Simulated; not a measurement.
Coupled-cluster run, C2H6FOTa (`[CH3][Ta]([CH3])(=[O])[F]`).

```yaml
crystal:
  periodic: [false, false, false]
  atoms:
    - {symbol: C, position_ang: [-1.727172, 0.363120, 0.209551]}
    - {symbol: Ta, position_ang: [0.197615, 0.384819, -0.747908]}
    - {symbol: C, position_ang: [1.574702, -0.686972, 0.507843]}
    - {symbol: O, position_ang: [0.016523, -0.581077, -2.149710]}
    - {symbol: F, position_ang: [0.787816, 2.121010, -1.165124]}
    - {symbol: H, position_ang: [-1.962352, -0.663442, 0.515153]}
    - {symbol: H, position_ang: [-1.737734, 1.000021, 1.101286]}
    - {symbol: H, position_ang: [-2.528088, 0.689848, -0.460210]}
    - {symbol: H, position_ang: [2.516866, -0.906621, -0.003019]}
    - {symbol: H, position_ang: [1.129221, -1.648841, 0.788387]}
    - {symbol: H, position_ang: [1.797905, -0.128965, 1.424250]}
basis:
  gaussian: {orbitals: def2-SVP}
correlation: {method: ccsd_t}
```

```sh
$ dft run in.yaml --threads 4 --pin off --events-out ev --progress --plain
```

Log, shortened:

```
Functional definition: HF
1175 factors; integrals over basis functions are off by at most 1.2e-3 eV
mean field evaluation 1: about -8421.7458 eV, gradient 6.5e1 eV
mean field evaluation 2: about -8421.8588 eV, gradient 6.5e1 eV
mean field evaluation 4: about -8430.5777 eV, gradient 1.0e1 eV
mean field evaluation 8: about -8430.8493 eV, gradient 8.7e-1 eV
mean field evaluation 16: about -8430.8526 eV, gradient 1.8e-6 eV
mean field -8430.85256863 eV, -309.8281172599 hartree, gradient 1.8e-6 eV, S^2 0.000000; 0 other end points of the search recorded, 0 dependent functions left out
4 core orbitals not correlated: weight in the atoms' cores, before any rotation towards them, 1.000 or more for the frozen orbitals, at most 0.000 for the correlated occupied ones
reference -8430.85256863 eV, -309.8281172599 hartree; 20, 20 occupied and 94, 94 virtual orbitals, 1175 factors
second order -26.57275519 eV of doubles, -0.00000000 eV of singles
cycle   1  -25.46065995 eV  change     1.1e0 eV  update   2.2e-1
cycle   2  -26.46566447 eV  change    -1.0e0 eV  update   1.2e-1
cycle   3  -26.73537009 eV  change   -2.7e-1 eV  update   3.7e-2
cycle   4  -26.75386692 eV  change   -1.8e-2 eV  update   1.3e-2
cycle   5  -26.74099871 eV  change    1.3e-2 eV  update   4.1e-3
cycle   6  -26.74137095 eV  change   -3.7e-4 eV  update   1.8e-3
cycle   7  -26.74138934 eV  change   -1.8e-5 eV  update   8.2e-4
cycle   8  -26.74099902 eV  change    3.9e-4 eV  update   3.3e-4
cycle   9  -26.74118661 eV  change   -1.9e-4 eV  update   1.1e-4
cycle  10  -26.74124964 eV  change   -6.3e-5 eV  update   4.7e-5
cycle  11  -26.74118447 eV  change    6.5e-5 eV  update   1.9e-5
cycle  12  -26.74117532 eV  change    9.2e-6 eV  update   9.9e-6
perturbative correction -0.99753255 eV, -0.0366586451 hartree
Total energy: -8458.59127650 eV, -310.8474959722 hartree
```

It took 17 s on 4 threads of a server CPU on a shared host, with 0.81 GiB of host memory at the peak.

The correlation energy is -27.739 eV, 3.6 % of it from (T); the T1 diagnostic reads 0.0198.

Hardware used for the timed runs behind this: 4 threads of Arm Neoverse V2. The machines were shared, and the program was a development build.
